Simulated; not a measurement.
Reactions of `[SiH3][SbH][Cl]`.

Program: an electronic-structure code. Geometries: PBE0-D4/def2-TZVP. ΔE: electronic, gas phase. CCSD(T)/CBS is the MP2 limit (def2-TZVPP, def2-QZVPP) plus CCSD(T) − MP2 in def2-TZVPP, frozen cores. This one scheme is used for every species. Functionals use def2-TZVPP. Elements past krypton have def2 core potentials. For Sb, Se outer-core shells are correlated without core-valence functions, which leaves a few kJ/mol of doubt a bond. Scalar relativity is left out up to krypton. One conformer a species, not always the lowest.

| reaction | HF/CBS(def2) (kcal/mol) | ωB97X-V (kcal/mol) | MP2/CBS(def2) (kcal/mol) | B2PLYP (kcal/mol) | CCSD(T)/CBS(def2) (kcal/mol) |
| --- | --- | --- | --- | --- | --- |
| `[SiH3][SbH][Cl]` + `CBF` → `C[B](F)[SbH][Cl]` + SiH₄ | 8.1 | 6.1 | 6.7 | 6.7 | 6.5 |
| `[SiH3][SbH][Cl]` + `OC(O)=[Se]` → `OC(=[Se])O[SiH3]` + `[Cl][SbH2]` | -15.1 | -11.8 | -11.7 | -12.2 | -11.6 |
| `[SiH3][SbH][Cl]` + H₂ → `[SiH3][SbH2]` + HCl | 7.4 | 8.9 | 11.7 | 8.8 | 9.8 |
| `[SiH3][SbH][Cl]` + H–F → `F[SiH3]` + `[Cl][SbH2]` | -30.8 | -23.6 | -20.6 | -24.6 | -21.3 |
| `[SiH3][SbH][Cl]` + CH₄ → `[CH3][SbH][SiH3]` + HCl | 25.8 | 22.5 | 21.4 | 22.7 | 21.3 |
| `[SiH3][SbH][Cl]` + H₂ → `[Cl][SbH2]` + SiH₄ | -4.1 | 1.8 | 6.1 | 1.4 | 3.9 |
| `[SiH3][SbH][Cl]` + `[SiH3]C(Cl)Cl` → `[SiH3]C([SiH3])(Cl)Cl` + `[Cl][SbH2]` | 10.4 | 8.5 | 8.8 | 9.4 | 9.0 |
| `[SiH3][SbH][Cl]` + `[OH][Al]([SH])[Cl]` → `[SiH3][O][Al]([SH])[Cl]` + `[Cl][SbH2]` | -25.5 | -17.9 | -16.4 | -18.7 | -16.9 |

Largest T1 diagnostic: 0.016, for `OC(=[Se])O[SiH3]`.

Wall-clock times of runs on species here (2 to 11 atoms): PBE0-D4/def2-TZVPP single point (18 runs), 0.05 to 5.5 s each; PBE0-D4/def2-TZVP vibrational analysis (16 runs), 0.15 s to 2 min each. They ran on 2 to 4 threads of various AMD EPYC, Arm Neoverse and Intel Xeon processors (where recorded). Some hosts were shared, and the program was a development build.
